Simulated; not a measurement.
`CB(C)O[SiH3]`. Charge 0, multiplicity 1.

Cartesian coordinates in Å:
```
C 0.814 -1.189 0.376
B -0.438 -0.245 0.229
C -1.850 -0.640 0.786
O -0.313 0.970 -0.388
Si 0.960 1.734 -1.104
H 0.545 -2.233 0.549
H 1.392 -0.865 1.253
H 1.499 -1.143 -0.476
H -1.781 -1.078 1.786
H -2.557 0.191 0.804
H -2.273 -1.428 0.150
H 0.482 3.066 -1.541
H 2.083 1.897 -0.143
H 1.439 0.964 -2.282
```

Problem. List the harmonic frequencies (cm⁻¹, unscaled) at PBE0-D4/def2-TZVP. (Best estimate.)

Solution. The calculation gave: 42, 71, 95, 115, 123, 289, 385, 410, 632, 699, 729, 738, 811, 833, 951, 954, 957, 970, 993, 1164, 1303, 1340, 1363, 1444, 1451, 1462, 1470, 2223, 2224, 2252, 3028, 3033, 3092, 3095, 3130, 3140.

Problem. Is this a minimum?

Solution. Yes, all 36 modes are real.

Problem. Give the ideal-gas thermochemistry at 298.15 K and 1 bar (rigid rotor, harmonic oscillator; point group C1, symmetry number 1).

Solution. Zero-point energy 281.2 kJ/mol; H(298) − E = 306.2 kJ/mol; entropy 380.7 J/(mol·K), of which translation 164.7, rotation 112.2, vibration 103.8; G(298) − E = 192.6 kJ/mol. Modes under 100 cm⁻¹ are hindered rotations or soft bends, so the harmonic entropy is rough.

Problem. Rotational constants (cm⁻¹)?

Solution. 0.2367, 0.07538, 0.05961.

Wall times of runs on this molecule (14 atoms): PBE0-D4/def2-TZVP relaxation, 5 min; PBE0-D4/def2-TZVP vibrational analysis, 5.7 min. They ran on 4 threads (processor not recorded). The program was a development build.
